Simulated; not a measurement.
Here is a job for the program.
Input:
```yaml
crystal:
  periodic: [false, false, false]
  atoms:
    - {symbol: C, position_ang: [1.32517045, 0.17996425, -0.00948946]}
    - {symbol: C, position_ang: [0.06095864, 0.44136230, -0.01602886]}
    - {symbol: H, position_ang: [2.72219830, 0.95042608, -0.04040186]}
    - {symbol: H, position_ang: [-0.31124892, 1.47566041, -0.05242127]}
    - {symbol: C, position_ang: [-1.04589578, -0.57280156, 0.02299841]}
    - {symbol: H, position_ang: [-0.64250733, -1.58055333, 0.05836424]}
    - {symbol: H, position_ang: [-1.67008190, -0.40821458, 0.90058097]}
    - {symbol: H, position_ang: [-1.67408412, -0.47164793, -0.86130678]}
basis:
  gaussian:
    orbitals: def2-SV_P_.json
hamiltonian:
  xc: pbe
magnetization: {spin_polarized: true, initial_magnetization: 1}
scf: {lower_state_search: standard}
```
The molecule is the 1-propenyl radical (a doublet), with the C–H bond at its terminal CH group stretched to 1.5 times its length. The basis file holds def2-SV(P) in the JSON format of the Basis Set Exchange.

**Question.** What number of basis functions does PBE/def2-SV(P) give?

**Answer.** 52

**Question.** What is the computed total energy (PBE/def2-SV(P))?

**Answer.** -116.8849 Eh

**Question.** Estimate the <S^2> that PBE/def2-SV(P) returns for this input.

**Answer.** 0.757
